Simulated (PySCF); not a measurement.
Correlation energy of Cm⁷³⁺ (curium, charge +73)

[Ar] 3d5, high-spin 6S determinant. All numbers are calculated (PySCF 2.14, the spin-free X2C one-electron Hamiltonian (Gaussian nucleus), in an even-tempered Gaussian basis (17 s from 24 bohr⁻², ratio 2.5; 13 p from 31 bohr⁻², ratio 2.5; 7 d from 31 bohr⁻², ratio 2.5; 4 f from 120 bohr⁻², ratio 2.7; 3 g from 170 bohr⁻², ratio 2.7)). Frozen: [Ne]; 13 electrons correlated; the 27 highest virtual orbitals of each spin left out.

MP2 pair energies summed by pair of shells (mhartree):

```tsv
pair	energy	share (%)
3p-3d	-226.49	43.4
3p-3p	-128.33	24.6
3d-3d	-73.70	14.1
3s-3p	-49.78	9.5
3s-3d	-37.24	7.1
3s-3s	-6.22	1.2
```

Total MP2 correlation energy: -521.76 mhartree.

At this charge the one-electron X2C treatment keeps the bare 1/r₁₂, with no two-electron picture change or Breit term. The effect here is smaller than on the frozen 1s shell; and a scalar Hamiltonian misses the large spin-orbit splitting of the p shells, which matters for ns² → np² pairs.

Spin-orbit coupling is strong in this species, so the high-spin LS determinant is a model state.
